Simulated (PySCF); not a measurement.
PySCF input (M06-2X/def2-TZVPD):

```python
from pyscf import gto, scf, dft

mol = gto.M(
    atom='''
    Ca   -0.21082395    0.26719848    0.34195618
    F     0.02685121    1.03586140   -1.54920287
    F     0.44164646   -1.62963580    0.78930026
    ''',
    basis='def2-tzvpd',
    charge=-1,
    spin=1,
    verbose=4,
)

mf = dft.UKS(mol, xc='m062x').density_fit(auxbasis='def2-universal-jkfit')
mf.grids.level = 4
mf.conv_tol = 1e-9
mf.max_cycle = 100
mf.max_memory = 1500
mf.kernel()
if not mf.converged:
    mf = mf.newton()
    mf.kernel(mf.make_rdm1())
for _ in range(2):
    mo, _, stable, _ = mf.stability(return_status=True)
    if stable:
        break
    mf.kernel(mf.make_rdm1(mo, mf.mo_occ))
mf.analyze()
```

End of the output:

```
Extra cycle  E= -877.467145271398  delta_E= -3.27e-11  |g|= 2.02e-06  |ddm|= 1.61e-05
converged SCF energy = -877.467145271398  <S^2> = 0.75038581  2S+1 = 2.0003858
uhf_internal: lowest eigs of H = [0.13399784 0.15972628 0.16766053]
<class 'pyscf.df.df_jk.DFUKS'> wavefunction is stable in the internal stability analysis
**** SCF Summaries ****
Total Energy =                        -877.467145271397953
Nuclear Repulsion Energy =             104.700157153909146
One-electron Energy =                -1425.636883401200066
Two-electron Energy =                  443.469580975892995
Two-electron Coulomb Energy =          500.747923762698065
DFT Exchange-Correlation Energy =      -57.278342786805084
HOMO-LUMO gap [eV] =                     1.855868762559559
**** MO energy ****
                             alpha | beta                alpha | beta
MO #1   energy= -146.513855711204  | -146.512945639195  occ= 1 | 1
MO #2   energy= -24.954501091462   | -24.9539909173206  occ= 1 | 1
MO #3   energy= -24.954491631057   | -24.9539825486113  occ= 1 | 1
MO #4   energy= -15.6201319753374  | -15.6190744776711  occ= 1 | 1
MO #5   energy= -12.7272446642632  | -12.7266996246739  occ= 1 | 1
MO #6   energy= -12.7267953652186  | -12.7258221948494  occ= 1 | 1
MO #7   energy= -12.7252481899072  | -12.724723141887   occ= 1 | 1
MO #8   energy= -1.71974195292007  | -1.71716066295745  occ= 1 | 1
MO #9   energy= -1.04239310744142  | -1.04108912871276  occ= 1 | 1
MO #10  energy= -1.02540473934801  | -1.02405723538145  occ= 1 | 1
MO #11  energy= -0.956648407188639 | -0.956992141874476 occ= 1 | 1
MO #12  energy= -0.939588586383143 | -0.938520598065377 occ= 1 | 1
MO #13  energy= -0.916980279085213 | -0.915230890079598 occ= 1 | 1
MO #14  energy= -0.260976685706227 | -0.259466442784802 occ= 1 | 1
MO #15  energy= -0.251300444265778 | -0.250065007428416 occ= 1 | 1
MO #16  energy= -0.245103489696674 | -0.244172468481684 occ= 1 | 1
MO #17  energy= -0.245032910714965 | -0.243918574135476 occ= 1 | 1
MO #18  energy= -0.242967455966288 | -0.241744745883047 occ= 1 | 1
MO #19  energy= -0.238575361648397 | -0.237403336381289 occ= 1 | 1
MO #20  energy= 0.00357755512513336 | 0.0717794747625793 occ= 1 | 0
MO #21  energy= 0.125618707232947  | 0.124057234469374  occ= 0 | 0
MO #22  energy= 0.146765112256948  | 0.156512769218174  occ= 0 | 0
MO #23  energy= 0.151565100589818  | 0.164907816883574  occ= 0 | 0
MO #24  energy= 0.196097428968658  | 0.179523591982142  occ= 0 | 0
MO #25  energy= 0.214812953349552  | 0.20373636037447   occ= 0 | 0
MO #26  energy= 0.217273875909851  | 0.205142114813521  occ= 0 | 0
MO #27  energy= 0.228195142572203  | 0.221836912687439  occ= 0 | 0
MO #28  energy= 0.254056531915926  | 0.233705867684343  occ= 0 | 0
MO #29  energy= 0.263093073998943  | 0.272950218462915  occ= 0 | 0
MO #30  energy= 0.275156696246997  | 0.274321119825799  occ= 0 | 0
MO #31  energy= 0.278822791930879  | 0.274974971230251  occ= 0 | 0
MO #32  energy= 0.294741019422695  | 0.277501536567793  occ= 0 | 0
MO #33  energy= 0.30645223215365   | 0.309772215384681  occ= 0 | 0
MO #34  energy= 0.323117628994866  | 0.334341630080525  occ= 0 | 0
MO #35  energy= 0.330955606279717  | 0.336713946607375  occ= 0 | 0
MO #36  energy= 0.332808683638027  | 0.347032588660551  occ= 0 | 0
MO #37  energy= 0.341523291637203  | 0.375747003746255  occ= 0 | 0
MO #38  energy= 0.395151934033403  | 0.400982215175186  occ= 0 | 0
MO #39  energy= 0.422933547051925  | 0.408562369712368  occ= 0 | 0
MO #40  energy= 0.429670846424342  | 0.410765668703489  occ= 0 | 0
MO #41  energy= 0.432247194039628  | 0.423022571888182  occ= 0 | 0
MO #42  energy= 0.433163530639994  | 0.432368858543147  occ= 0 | 0
MO #43  energy= 0.459412714942229  | 0.514235602310247  occ= 0 | 0
MO #44  energy= 0.536430532470984  | 0.515769103807778  occ= 0 | 0
MO #45  energy= 0.543584237644795  | 0.545187985470994  occ= 0 | 0
MO #46  energy= 0.706404860974888  | 0.706058073126302  occ= 0 | 0
MO #47  energy= 0.720722468009717  | 0.713339231969839  occ= 0 | 0
MO #48  energy= 0.733022095877292  | 0.725059365341324  occ= 0 | 0
MO #49  energy= 0.741119476674862  | 0.742517039607203  occ= 0 | 0
MO #50  energy= 0.813328815974911  | 0.809742379754317  occ= 0 | 0
MO #51  energy= 0.824840132014319  | 0.810825185338328  occ= 0 | 0
MO #52  energy= 0.833521734793281  | 0.825124991165488  occ= 0 | 0
MO #53  energy= 0.853198398763004  | 0.849711519656263  occ= 0 | 0
MO #54  energy= 0.863454712650436  | 0.858505126035978  occ= 0 | 0
MO #55  energy= 0.904395695215777  | 0.896041634178214  occ= 0 | 0
MO #56  energy= 0.975210856927346  | 0.964168836480281  occ= 0 | 0
MO #57  energy= 0.981916608446497  | 0.974927559839324  occ= 0 | 0
MO #58  energy= 0.988981015342451  | 0.975374819275801  occ= 0 | 0
MO #59  energy= 1.04803685461158   | 1.03107037985351   occ= 0 | 0
MO #60  energy= 1.09755829492104   | 1.08259236593301   occ= 0 | 0
MO #61  energy= 1.12186346183075   | 1.12704180135878   occ= 0 | 0
MO #62  energy= 1.15919861892161   | 1.15617480242402   occ= 0 | 0
MO #63  energy= 1.25127413852598   | 1.25150761104369   occ= 0 | 0
MO #64  energy= 1.33634913010676   | 1.32829110695364   occ= 0 | 0
MO #65  energy= 1.34404369922439   | 1.33782334799039   occ= 0 | 0
MO #66  energy= 1.56540980599826   | 1.56663311021551   occ= 0 | 0
MO #67  energy= 1.65962345194851   | 1.66425469190438   occ= 0 | 0
MO #68  energy= 1.66781352853625   | 1.66697076724789   occ= 0 | 0
MO #69  energy= 1.73217412833701   | 1.73409157342351   occ= 0 | 0
MO #70  energy= 1.80690575890728   | 1.80921567226312   occ= 0 | 0
MO #71  energy= 1.91526019519281   | 1.91611813009447   occ= 0 | 0
MO #72  energy= 2.05336340355863   | 2.05365580045018   occ= 0 | 0
MO #73  energy= 2.53921103476157   | 2.5398408029226    occ= 0 | 0
MO #74  energy= 2.54322902466871   | 2.54312201919058   occ= 0 | 0
MO #75  energy= 2.55061889985134   | 2.55009249207394   occ= 0 | 0
MO #76  energy= 2.5568539049165    | 2.55788488112977   occ= 0 | 0
MO #77  energy= 2.59245074138846   | 2.59129528548905   occ= 0 | 0
MO #78  energy= 2.59280496070779   | 2.59384864226576   occ= 0 | 0
MO #79  energy= 2.59835315221394   | 2.59936024578864   occ= 0 | 0
MO #80  energy= 2.61487717907483   | 2.61511223748289   occ= 0 | 0
MO #81  energy= 2.67794410320304   | 2.67861352531385   occ= 0 | 0
MO #82  energy= 2.80511895154797   | 2.80493919640107   occ= 0 | 0
MO #83  energy= 3.61712361926694   | 3.6165373655696    occ= 0 | 0
MO #84  energy= 3.63467196479464   | 3.63464185424429   occ= 0 | 0
MO #85  energy= 3.64052012806416   | 3.63960034344534   occ= 0 | 0
MO #86  energy= 3.67211038907843   | 3.6719009559424    occ= 0 | 0
MO #87  energy= 3.82304625779477   | 3.8227708562119    occ= 0 | 0
MO #88  energy= 3.88260538799718   | 3.88026497216065   occ= 0 | 0
MO #89  energy= 4.29400450691021   | 4.29134471481078   occ= 0 | 0
MO #90  energy= 4.2980431401137    | 4.29531690815139   occ= 0 | 0
MO #91  energy= 7.18525193638054   | 7.18523874022004   occ= 0 | 0
MO #92  energy= 7.18562916606037   | 7.1856828626504    occ= 0 | 0
MO #93  energy= 7.18593723483018   | 7.18594776964365   occ= 0 | 0
MO #94  energy= 7.18705928810937   | 7.18709080296558   occ= 0 | 0
MO #95  energy= 7.18710554427062   | 7.18713776207976   occ= 0 | 0
MO #96  energy= 7.19131181670168   | 7.19131203906462   occ= 0 | 0
MO #97  energy= 7.19451876977604   | 7.19454163008087   occ= 0 | 0
MO #98  energy= 7.19456162761261   | 7.1945804938289    occ= 0 | 0
MO #99  energy= 7.19471980826542   | 7.19474126326584   occ= 0 | 0
MO #100 energy= 7.1948017153906    | 7.19481681020453   occ= 0 | 0
MO #101 energy= 7.19731420216264   | 7.19736721694786   occ= 0 | 0
MO #102 energy= 7.20453349545325   | 7.20453201176731   occ= 0 | 0
MO #103 energy= 7.24324030889025   | 7.24328622829117   occ= 0 | 0
MO #104 energy= 7.2831385558398    | 7.28315372133408   occ= 0 | 0
[...]
```
